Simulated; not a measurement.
Species: C₃H₈Si, SMILES `C(C)[SiH]=C` (C–Si–C–C torsion 0°) (charge 0, multiplicity 1), formula C₃H₈Si.

### Question
How many basis functions does the program with frozen-core CCSD(T)/cc-pVTZ // PBE0-D3(BJ)/def2-TZVP use, how many core orbitals are frozen, and how many electrons are correlated?

### Answer
236 basis functions and 8 frozen orbitals, which leaves 24 correlated electrons. Core time is of the order of minutes.
